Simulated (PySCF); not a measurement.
F$_{2}$Ge, charge -1, doublet, geometry from GFN2-xTB (a state made from the parent by changing its charge; the spin is typed, not shown lowest); PySCF with PBE0/def2-SVP, IEF-PCM(n-hexane).

Input for PySCF:
```python
from pyscf import gto, scf, dft, solvent

mol = gto.Mole()
mol.atom = '''
    Ge    0.04321134   -0.02929254    0.40074226
    F     0.81526311    1.59329525   -0.69596593
    F    -0.96890344   -1.48914400   -0.72889542
'''
mol.basis = 'def2-svp'
mol.charge = -1
mol.spin = 1
mol.verbose = 4
mol.build()

mf = dft.UKS(mol)
mf.xc = 'pbe0'
mf = mf.PCM()
mf.with_solvent.method = 'IEF-PCM'
mf.with_solvent.eps = 1.8819
mf.with_solvent.lebedev_order = 41
mf.kernel()
```

What the program printed (banner, timings and long lists left out):

```
PySCF version 2.14.0

[INPUT] verbose = 4
[INPUT] num. atoms = 3
[INPUT] num. electrons = 51
[INPUT] charge = -1
[INPUT] spin (= nelec alpha-beta = 2S) = 1
[INPUT] symmetry False subgroup None
[INPUT] Mole.unit = angstrom
[INPUT] Symbol           X                Y                Z      unit          X                Y                Z       unit  Magmom
[INPUT]  1 Ge     0.043211340000  -0.029292540000   0.400742260000 AA    0.081657598075  -0.055354878093   0.757293117939 Bohr   0.0
[INPUT]  2 F      0.815263110000   1.593295250000  -0.695965930000 AA    1.540623997361   3.010891658070  -1.315184999728 Bohr   0.0
[INPUT]  3 F     -0.968903440000  -1.489144000000  -0.728895420000 AA   -1.830962142749  -2.814074320039  -1.377412717250 Bohr   0.0

nuclear repulsion = 156.825693078706
number of shells = 24
number of NR pGTOs = 122
number of NR cGTOs = 60
basis = def2-svp
ecp = {}

******** <class 'pyscf.solvent._attach_solvent.PCMUKS'> ********
method = PCMUKS
initial guess = minao
damping factor = 0
level_shift factor = 0
DIIS = <class 'pyscf.scf.diis.CDIIS'>
diis_start_cycle = 1
diis_space = 8
diis_damp = 0
SCF conv_tol = 1e-09
SCF conv_tol_grad = None
SCF max_cycles = 50
direct_scf = True
direct_scf_tol = 1e-13
number electrons alpha = 26  beta = 25
XC library pyscf.dft.libxc version 7.1.2
    S. Lehtola, C. Steigemann, M. J. T. Oliveira, and M. A. L. Marques,  SoftwareX 7, 1–5 (2018)
XC functionals = pbe0
    C. Adamo and V. Barone,  J. Chem. Phys. 110, 6158 (1999)
    M. Ernzerhof and G. E. Scuseria,  J. Chem. Phys. 110, 5029 (1999)
radial grids:
    Treutler-Ahlrichs [JCP 102, 346 (1995); DOI:10.1063/1.469408] (M4) radial grids

becke partition: Becke, JCP 88, 2547 (1988); DOI:10.1063/1.454033
pruning grids: <function nwchem_prune>
grids dens level: 3
symmetrized grids: False
atomic radii adjust function: <function treutler_atomic_radii_adjust>
small_rho_cutoff = 0
******** <class 'pyscf.solvent.pcm.PCM'> (In testing) ********

WARN: PCM is an experimental feature. It is still in testing.
Features and APIs may be changed in the future.

lebedev_order = 41 (590 grids per sphere)
eps = 1.8819
frozen = False
Set gradient conv threshold to 3.16228e-05
tot grids = 49168
PCM E_diel = -0.000144081738140764
Solvent Energy = -0.000144081738140764
init E= -2274.82071557335

PCM E_diel = -0.0521829257465346
Solvent Energy = -0.0521829257465346
cycle= 1 E= -2275.69260367676  delta_E= -0.872  |g|= 0.761  |ddm|= 1.04
PCM E_diel = -0.0643558557665812
Solvent Energy = -0.0643558557665812
cycle= 2 E= -2274.57322518079  delta_E= 1.12  |g|= 1.84  |ddm|= 1.62
PCM E_diel = -0.0456656565220283
Solvent Energy = -0.0456656565220283
cycle= 3 E= -2275.90256067252  delta_E= -1.33  |g|= 0.0665  |ddm|= 1.26
PCM E_diel = -0.044717051368765
Solvent Energy = -0.044717051368765
cycle= 4 E= -2275.90560473242  delta_E= -0.00304  |g|= 0.024  |ddm|= 0.134
PCM E_diel = -0.0448394528884521
Solvent Energy = -0.0448394528884521
cycle= 5 E= -2275.90587687385  delta_E= -0.000272  |g|= 0.00525  |ddm|= 0.0241
PCM E_diel = -0.0448527511056673
Solvent Energy = -0.0448527511056673
cycle= 6 E= -2275.90588804355  delta_E= -1.12e-05  |g|= 0.00166  |ddm|= 0.00726
PCM E_diel = -0.0448561699160732
Solvent Energy = -0.0448561699160732
cycle= 7 E= -2275.90588982105  delta_E= -1.78e-06  |g|= 0.000557  |ddm|= 0.00265
PCM E_diel = -0.0448545611925612
Solvent Energy = -0.0448545611925612
cycle= 8 E= -2275.90589000548  delta_E= -1.84e-07  |g|= 0.000436  |ddm|= 0.000962
PCM E_diel = -0.0448540405290148
Solvent Energy = -0.0448540405290148
cycle= 9 E= -2275.90589010362  delta_E= -9.81e-08  |g|= 8.58e-05  |ddm|= 0.000506
PCM E_diel = -0.04485432424162
Solvent Energy = -0.04485432424162
cycle= 10 E= -2275.90589011798  delta_E= -1.44e-08  |g|= 1.91e-05  |ddm|= 0.00034
PCM E_diel = -0.0448541871529204
Solvent Energy = -0.0448541871529204
cycle= 11 E= -2275.90589011901  delta_E= -1.03e-09  |g|= 8.61e-06  |ddm|= 7.51e-05
PCM E_diel = -0.0448542644551803
Solvent Energy = -0.0448542644551803
cycle= 12 E= -2275.90589011925  delta_E= -2.44e-10  |g|= 2.76e-06  |ddm|= 4.11e-05
PCM E_diel = -0.0448542476266357
Solvent Energy = -0.0448542476266357
Extra cycle  E= -2275.90589011926  delta_E= -5.91e-12  |g|= 1.79e-06  |ddm|= 6.69e-06
converged SCF energy = -2275.90589011926  <S^2> = 0.75403422  2S+1 = 2.0040302
```
